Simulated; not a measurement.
Gas-phase electronic energies from the program, PBE0-D4/def2-TZVP geometries. CCSD(T)/CBS is the MP2 limit (def2-TZVPP, def2-QZVPP) plus CCSD(T) − MP2 in def2-TZVPP, frozen cores. DFT in def2-TZVPP. B3LYP here is the variant with VWN-RPA as its local correlation; programs differ in this. HSE06 is defined as in plane-wave codes. Elements past krypton have def2 core potentials. For Mo outer-core shells are correlated without core-valence functions, which leaves a few kJ/mol of doubt a bond. Each species was taken in one conformer, which may not be the lowest.

`CC(=O)CC(=O)C(F)(F)F` + `[OH][Mo](=[S])(=[S])[Cl]` → `C[O][Mo](=[S])(=[S])[Cl]` + `O=CCC(=O)C(F)(F)F`  (substitution at a C–C bond)

```csv
level,ΔE (kJ/mol),difference from CCSD(T)/CBS
BLYP-D4,60.5,-10.4
B3LYP-D4,64.0,-6.9
r2SCAN0-D4,75.1,4.2
CAM-B3LYP-D4,67.3,-3.6
ωB97X-V,70.6,-0.3
revPBE,66.1,-4.8
r2SCAN,72.9,2.0
HSE06,72.1,1.2
CAM-B3LYP,67.9,-3.0
CCSD/def2-TZVPP,69.5,-1.4
CCSD(T)/CBS,70.9,0
```

Largest T1 diagnostic among the species: 0.024, so the coupled-cluster value is less sure than usual.

Leaving LDA and LC-ωPBE aside and taking each functional with its dispersion term where it has one, the values spread over 14.6 kJ/mol, from BLYP-D4 to r2SCAN0-D4. LDA lies +7.1 kJ/mol from PBE without D4. At CCSD(T), def2-SVP lies −15.6 kJ/mol from the extrapolated value and def2-TZVPP −2.7 kJ/mol. From PBE to PBE0 (25 % exact exchange), in def2-TZVPP and without D4, ΔE moves by +3.5 kJ/mol.

CCSD(T)/CBS has its own doubt, a few kJ/mol and more with outer-core shells, so smaller differences from it don't rank the levels.

Wall-clock times of runs on species here (6 to 15 atoms): BLYP-D4/def2-TZVPP single point (4 runs), 1.4 to 10 s each on 2 to 4 threads, plus one NVIDIA H100 GPU for 2 of the runs; PBE0-D4/def2-TZVP vibrational analysis (4 runs), 89 s to 2.7 min each on 2 to 4 threads, plus one NVIDIA H100 GPU for 2 of the runs. They ran on various AMD EPYC and Arm Neoverse processors. The hosts and some GPUs were shared, so the times are rough. The program was a development build.
